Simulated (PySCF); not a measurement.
PySCF job for Li(Me) cation (CH₃Li), SMILES [Li][CH3] (connectivity only; charge and spin as stated), charge +1, multiplicity 2, CAM-B3LYP/def2-TZVPD. Geometry optimised at ωB97X-D3(BJ)/def2-TZVPD. The multiplicity is an assumed one; other spin states were not compared. The isomer is the one that the SMILES or the coordinates give; other isomers of the formula were not compared.

```python
import numpy as np
from pyscf import gto, scf, dft, lo
from pyscf.data import radii
from pyscf.prop.polarizability import uks as pol

mol = gto.M(
    atom='''
    Li    0.00000000    0.00000000   -1.73241737
    C     0.00000000   -0.00000000    0.53617268
    H     0.93534894    0.54002396    0.66007201
    H    -0.00000000   -1.08004792    0.66007200
    H    -0.93534894    0.54002396    0.66007200
    ''',
    basis='def2-TZVPD',
    charge=1,
    spin=1,
    max_memory=1600,
    verbose=4,
)
mf = dft.UKS(mol, xc='cam-b3lyp').density_fit(auxbasis='def2-universal-jkfit')
mf.grids.level = 3
mf.conv_tol = 1e-10
mf.max_cycle = 100
mf.kernel()
fine, coarse = mf.grids, dft.Grids(mol).set(level=1).build(with_non0tab=True)
for _ in range(3):  # follow internal instabilities
    mf.grids = coarse
    mo, _, stable, _ = mf.stability(return_status=True, nroots=4)
    mf.grids = fine
    if stable:
        break
    mf.kernel(mf.make_rdm1(mo, mf.mo_occ))
mf.analyze()

# [left out here: the lines that compute and print the populations, bond orders and multipoles]
```

Log of the run:

```
PySCF version 2.14.0

[INPUT] verbose = 4
[INPUT] num. atoms = 5
[INPUT] num. electrons = 11
[INPUT] charge = 1
[INPUT] spin (= nelec alpha-beta = 2S) = 1
[INPUT] symmetry False subgroup None
[INPUT] Mole.unit = angstrom
[INPUT] Symbol           X                Y                Z      unit          X                Y                Z       unit  Magmom
[INPUT]  1 Li     0.000000000000   0.000000000000  -1.732417370000 AA    0.000000000000   0.000000000000  -3.273794362739 Bohr   0.0
[INPUT]  2 C      0.000000000000   0.000000000000   0.536172680000 AA    0.000000000000   0.000000000000   1.013219520674 Bohr   0.0
[INPUT]  3 H      0.935348940000   0.540023960000   0.660072010000 AA    1.767553327502   1.020497385103   1.247355321391 Bohr   0.0
[INPUT]  4 H      0.000000000000  -1.080047920000   0.660072000000 AA    0.000000000000  -2.040994770206   1.247355302494 Bohr   0.0
[INPUT]  5 H     -0.935348940000   0.540023960000   0.660072000000 AA   -1.767553327502   1.020497385103   1.247355302494 Bohr   0.0

nuclear repulsion = 15.6234600309951
number of shells = 37
number of NR pGTOs = 108
number of NR cGTOs = 81
basis = def2-TZVPD
ecp = {}


[settings echo left out]
init E= -47.1534316156813
  alpha nocc = 6  HOMO = -0.24369033109204  LUMO = -0.0748374258105748
  beta  nocc = 5  HOMO = -0.483788265003259  LUMO = -0.243690331092033

WARN: HOMO -0.24369033109204 >= LUMO -0.243690331092033

cycle= 1 E= -47.1104331287452  delta_E= 0.043  |g|= 0.0866  |ddm|= 1.06
  alpha nocc = 6  HOMO = -0.55525037989899  LUMO = -0.203671331450231
  beta  nocc = 5  HOMO = -0.702374942063451  LUMO = -0.296987488535816
  HOMO = -0.555250379899  LUMO = -0.296987488536  gap/eV = 7.02769
cycle= 2 E= -47.1178858177266  delta_E= -0.00745  |g|= 0.0228  |ddm|= 0.389
  alpha nocc = 6  HOMO = -0.544152422142982  LUMO = -0.193134722461433
  beta  nocc = 5  HOMO = -0.687922392174376  LUMO = -0.278137378903772
  HOMO = -0.544152422143  LUMO = -0.278137378904  gap/eV = 7.23864
[...]
MO #41  energy= 0.58104724759529   | 0.584525613154768  occ= 0 | 0
MO #42  energy= 0.585723448024565  | 0.594356649914866  occ= 0 | 0
MO #43  energy= 0.68336377667376   | 0.710165532679218  occ= 0 | 0
MO #44  energy= 0.683364898616125  | 0.710166905152087  occ= 0 | 0
MO #45  energy= 0.825654398928846  | 0.831991527268887  occ= 0 | 0
MO #46  energy= 0.8256565155894    | 0.83199620820103   occ= 0 | 0
MO #47  energy= 0.848970937659455  | 0.878943332175378  occ= 0 | 0
MO #48  energy= 1.32472739835547   | 1.32906561256133   occ= 0 | 0
MO #49  energy= 1.43335359221832   | 1.43291048328319   occ= 0 | 0
MO #50  energy= 1.4345879691948    | 1.48315293476635   occ= 0 | 0
MO #51  energy= 1.54623189935272   | 1.56322355860359   occ= 0 | 0
MO #52  energy= 1.61598541414285   | 1.62908958357705   occ= 0 | 0
MO #53  energy= 1.61599118885476   | 1.62909515594049   occ= 0 | 0
MO #54  energy= 1.7224324512383    | 1.7352247323241    occ= 0 | 0
MO #55  energy= 1.72243600109958   | 1.73522858004429   occ= 0 | 0
MO #56  energy= 1.77540439340451   | 1.79803781339573   occ= 0 | 0
MO #57  energy= 2.09166140815553   | 2.09693987130625   occ= 0 | 0
MO #58  energy= 2.09166763906742   | 2.0969465571676    occ= 0 | 0
MO #59  energy= 2.09459598070317   | 2.09765090637441   occ= 0 | 0
MO #60  energy= 2.27349866114529   | 2.28792065123971   occ= 0 | 0
MO #61  energy= 2.27349999071533   | 2.2879223692147    occ= 0 | 0
MO #62  energy= 2.47598379818765   | 2.48021574354082   occ= 0 | 0
MO #63  energy= 2.47599409507705   | 2.48022765205335   occ= 0 | 0
MO #64  energy= 2.55264341451652   | 2.58730888955764   occ= 0 | 0
MO #65  energy= 2.9389738895857    | 2.99366103293704   occ= 0 | 0
MO #66  energy= 2.93897726670559   | 2.99366276088849   occ= 0 | 0
MO #67  energy= 2.96220117074992   | 3.01197846973975   occ= 0 | 0
MO #68  energy= 3.04305419451688   | 3.07562888144459   occ= 0 | 0
MO #69  energy= 3.04305459710838   | 3.07563017311079   occ= 0 | 0
MO #70  energy= 3.15937224511996   | 3.18005537080511   occ= 0 | 0
MO #71  energy= 3.15937300985249   | 3.18005930366584   occ= 0 | 0
MO #72  energy= 3.40385046654317   | 3.44035446536062   occ= 0 | 0
MO #73  energy= 3.47019801255736   | 3.4752741954401    occ= 0 | 0
MO #74  energy= 4.04820528022843   | 4.06358144705618   occ= 0 | 0
MO #75  energy= 4.04821763962983   | 4.06359378627747   occ= 0 | 0
MO #76  energy= 4.52418446676818   | 4.53956364446084   occ= 0 | 0
MO #77  energy= 5.63932826839907   | 5.63956080134787   occ= 0 | 0
MO #78  energy= 5.63932827725198   | 5.63956080283328   occ= 0 | 0
MO #79  energy= 5.76695729130407   | 5.76831026246485   occ= 0 | 0
MO #80  energy= 13.9762491488821   | 13.9780301825362   occ= 0 | 0
MO #81  energy= 21.9471919538438   | 21.9625020774754   occ= 0 | 0

To work with the spin densities directly, `use mulliken_meta_spin()` only printing them here.

 ** Mulliken spin pop alpha/beta on meta-lowdin orthogonal AOs **
 ** Mulliken Spin Density (per AO)  **
spin_pop of  0 Li 1s        0.00010
spin_pop of  0 Li 2s        0.04508
spin_pop of  0 Li 3s        0.00085
spin_pop of  0 Li 4s        0.00042
spin_pop of  0 Li 5s        0.00004
spin_pop of  0 Li 2px       0.00000
spin_pop of  0 Li 2py       0.00000
spin_pop of  0 Li 2pz       0.00549
spin_pop of  0 Li 3px       0.00002
spin_pop of  0 Li 3py       0.00002
spin_pop of  0 Li 3pz       0.00425
spin_pop of  0 Li 4px       0.00000
spin_pop of  0 Li 4py       0.00000
spin_pop of  0 Li 4pz       0.00010
spin_pop of  0 Li 5px       0.00001
spin_pop of  0 Li 5py       0.00001
spin_pop of  0 Li 5pz       0.00161
spin_pop of  1 C 1s       -0.00001
spin_pop of  1 C 2s        0.04137
spin_pop of  1 C 3s        0.00167
spin_pop of  1 C 4s        0.00014
spin_pop of  1 C 5s        0.00030
spin_pop of  1 C 6s        0.00024
spin_pop of  1 C 2px       0.01768
spin_pop of  1 C 2py       0.01768
spin_pop of  1 C 2pz       0.90918
spin_pop of  1 C 3px       0.00001
spin_pop of  1 C 3py       0.00001
spin_pop of  1 C 3pz       0.00721
spin_pop of  1 C 4px       0.00002
spin_pop of  1 C 4py       0.00002
spin_pop of  1 C 4pz      -0.00001
spin_pop of  1 C 3dxy      0.00012
spin_pop of  1 C 3dyz     -0.00000
spin_pop of  1 C 3dz^2     0.00185
spin_pop of  1 C 3dxz     -0.00000
spin_pop of  1 C 3dx2-y2    0.00012
spin_pop of  1 C 4dxy     -0.00002
spin_pop of  1 C 4dyz     -0.00001
spin_pop of  1 C 4dz^2     0.00086
spin_pop of  1 C 4dxz     -0.00001
spin_pop of  1 C 4dx2-y2   -0.00002
spin_pop of  1 C 5dxy      0.00001
spin_pop of  1 C 5dyz     -0.00001
spin_pop of  1 C 5dz^2    -0.00003
spin_pop of  1 C 5dxz     -0.00001
spin_pop of  1 C 5dx2-y2    0.00001
spin_pop of  1 C 4f-3      0.00019
spin_pop of  1 C 4f-2      0.00000
spin_pop of  1 C 4f-1     -0.00014
spin_pop of  1 C 4f+0      0.00003
spin_pop of  1 C 4f+1     -0.00014
spin_pop of  1 C 4f+2      0.00000
spin_pop of  1 C 4f+3     -0.00000
spin_pop of  2 H 1s       -0.02043
spin_pop of  2 H 2s        0.00039
spin_pop of  2 H 3s        0.00012
spin_pop of  2 H 2px       0.00003
spin_pop of  2 H 2py       0.00003
spin_pop of  2 H 2pz       0.00051
spin_pop of  2 H 3px       0.00013
spin_pop of  2 H 3py       0.00006
spin_pop of  2 H 3pz       0.00038
spin_pop of  3 H 1s       -0.02043
spin_pop of  3 H 2s        0.00039
spin_pop of  3 H 3s        0.00012
spin_pop of  3 H 2px       0.00003
spin_pop of  3 H 2py       0.00003
spin_pop of  3 H 2pz       0.00051
spin_pop of  3 H 3px       0.00003
spin_pop of  3 H 3py       0.00017
spin_pop of  3 H 3pz       0.00038
spin_pop of  4 H 1s       -0.02043
spin_pop of  4 H 2s        0.00039
spin_pop of  4 H 3s        0.00012
spin_pop of  4 H 2px       0.00003
spin_pop of  4 H 2py       0.00003
spin_pop of  4 H 2pz       0.00051
spin_pop of  4 H 3px       0.00013
spin_pop of  4 H 3py       0.00006
spin_pop of  4 H 3pz       0.00038
 ** Mulliken Spin Density (per atom)  **
spin density of  0 Li =      0.05799
spin density of  1 C =      0.99831
spin density of  2 H =     -0.01877
spin density of  3 H =     -0.01877
spin density of  4 H =     -0.01877
 ** Mulliken pop alpha/beta on meta-lowdin orthogonal AOs **
 ** Mulliken pop       alpha | beta **
pop of  0 Li 1s        0.99959 | 0.99949
pop of  0 Li 2s        0.05828 | 0.01320
pop of  0 Li 3s        0.00092 | 0.00007
pop of  0 Li 4s        0.00046 | 0.00005
pop of  0 Li 5s        0.00008 | 0.00004
pop of  0 Li 2px       0.00000 | 0.00000
pop of  0 Li 2py       0.00000 | 0.00000
pop of  0 Li 2pz       0.00575 | 0.00026
pop of  0 Li 3px       0.00013 | 0.00012
pop of  0 Li 3py       0.00013 | 0.00012
pop of  0 Li 3pz       0.00446 | 0.00020
pop of  0 Li 4px       0.00000 | 0.00000
pop of  0 Li 4py       0.00000 | 0.00000
pop of  0 Li 4pz       0.00011 | 0.00001
pop of  0 Li 5px       0.00005 | 0.00004
pop of  0 Li 5py       0.00005 | 0.00004
pop of  0 Li 5pz       0.00163 | 0.00002
pop of  1 C 1s        0.99994 | 0.99995
pop of  1 C 2s        0.58580 | 0.54443
pop of  1 C 3s        0.00255 | 0.00088
pop of  1 C 4s        0.00031 | 0.00017
pop of  1 C 5s        0.00030 | 0.00001
pop of  1 C 6s        0.00028 | 0.00004
pop of  1 C 2px       0.59280 | 0.57512
pop of  1 C 2py       0.59280 | 0.57512
pop of  1 C 2pz       0.90924 | 0.00006
pop of  1 C 3px       0.00099 | 0.00098
pop of  1 C 3py       0.00099 | 0.00098
pop of  1 C 3pz       0.00779 | 0.00058
pop of  1 C 4px       0.00002 | 0.00000
pop of  1 C 4py       0.00002 | 0.00000
pop of  1 C 4pz       0.00002 | 0.00003
pop of  1 C 3dxy      0.00117 | 0.00105
pop of  1 C 3dyz      0.00004 | 0.00004
pop of  1 C 3dz^2     0.00285 | 0.00100
pop of  1 C 3dxz      0.00004 | 0.00004
pop of  1 C 3dx2-y2    0.00117 | 0.00105
pop of  1 C 4dxy      0.00008 | 0.00009
pop of  1 C 4dyz      0.00020 | 0.00021
pop of  1 C 4dz^2     0.00106 | 0.00020
pop of  1 C 4dxz      0.00020 | 0.00021
pop of  1 C 4dx2-y2    0.00008 | 0.00009
pop of  1 C 5dxy      0.00006 | 0.00006
pop of  1 C 5dyz      0.00008 | 0.00009
pop of  1 C 5dz^2     0.00015 | 0.00018
pop of  1 C 5dxz      0.00008 | 0.00009
pop of  1 C 5dx2-y2    0.00006 | 0.00006
pop of  1 C 4f-3      0.00071 | 0.00052
pop of  1 C 4f-2      0.00000 | 0.00000
pop of  1 C 4f-1      0.00005 | 0.00018
pop of  1 C 4f+0      0.00006 | 0.00003
pop of  1 C 4f+1      0.00005 | 0.00018
pop of  1 C 4f+2      0.00000 | 0.00000
pop of  1 C 4f+3      0.00000 | 0.00000
pop of  2 H 1s        0.40216 | 0.42259
pop of  2 H 2s        0.00236 | 0.00197
pop of  2 H 3s        0.00160 | 0.00147
pop of  2 H 2px       0.00054 | 0.00051
pop of  2 H 2py       0.00029 | 0.00026
pop of  2 H 2pz       0.00072 | 0.00021
pop of  2 H 3px       0.00029 | 0.00016
pop of  2 H 3py       0.00034 | 0.00027
pop of  2 H 3pz       0.00048 | 0.00009
pop of  3 H 1s        0.40216 | 0.42259
pop of  3 H 2s        0.00236 | 0.00197
pop of  3 H 3s        0.00160 | 0.00147
pop of  3 H 2px       0.00016 | 0.00013
pop of  3 H 2py       0.00067 | 0.00064
pop of  3 H 2pz       0.00072 | 0.00021
pop of  3 H 3px       0.00036 | 0.00033
pop of  3 H 3py       0.00027 | 0.00010
pop of  3 H 3pz       0.00048 | 0.00009
pop of  4 H 1s        0.40216 | 0.42259
pop of  4 H 2s        0.00236 | 0.00197
pop of  4 H 3s        0.00160 | 0.00147
pop of  4 H 2px       0.00054 | 0.00051
pop of  4 H 2py       0.00029 | 0.00026
pop of  4 H 2pz       0.00072 | 0.00021
pop of  4 H 3px       0.00029 | 0.00016
pop of  4 H 3py       0.00034 | 0.00027
pop of  4 H 3pz       0.00048 | 0.00009
In total             6.00000 | 5.00000
 [note: PySCF takes these on meta-Lowdin orbitals]
 ** Mulliken atomic charges   ( Nelec_alpha | Nelec_beta ) **
charge of  0Li =      0.91465  (     1.07167      1.01368 )
charge of  1C =     -0.40575  (     3.70203      2.70372 )
charge of  2H =      0.16370  (     0.40877      0.42753 )
charge of  3H =      0.16370  (     0.40877      0.42753 )
charge of  4H =      0.16370  (     0.40877      0.42753 )

WARN: System has nonzero charge 1; the dipole moment is origin-dependent.
Location of origin: [0. 0. 0.]

Dipole moment(X, Y, Z, Debye): -0.00000, -0.00000, -6.42385
Mulliken charges [ 0.9653 -1.3599  0.4649  0.4649  0.4649] spin [ 0.036   1.074  -0.0367 -0.0367 -0.0367]
lowdin charges [0.8935 0.0411 0.0218 0.0218 0.0218] spin [0.055  0.7969 0.0494 0.0494 0.0494]
meta_lowdin charges [ 0.9147 -0.4058  0.1637  0.1637  0.1637] spin [ 0.058   0.9983 -0.0188 -0.0188 -0.0188]
bond order Li1-C2: Mayer 0.092, Wiberg (Lowdin) 0.212
bond order C2-H3: Mayer 0.739, Wiberg (Lowdin) 1.054
bond order C2-H4: Mayer 0.739, Wiberg (Lowdin) 1.054
bond order H3-H4: Mayer 0.053, Wiberg (Lowdin) 0.139
bond order C2-H5: Mayer 0.739, Wiberg (Lowdin) 1.054
bond order H3-H5: Mayer 0.053, Wiberg (Lowdin) 0.139
bond order H4-H5: Mayer 0.053, Wiberg (Lowdin) 0.139
dipole / D [-0.     -0.     -6.4239] traceless quadrupole (Buckingham) / D A [[-6.8461 -0.      0.    ]
 [-0.     -6.8461  0.    ]
 [ 0.      0.     13.6923]]
ESP charges [ 0.8468 -0.3181  0.1564  0.1584  0.1564]
Isotropic polarizability 15.6608911885
Polarizability anisotropy 0.809983564923
```

The calculation finished and met its thresholds.

Cost: roughly 17 core-seconds.
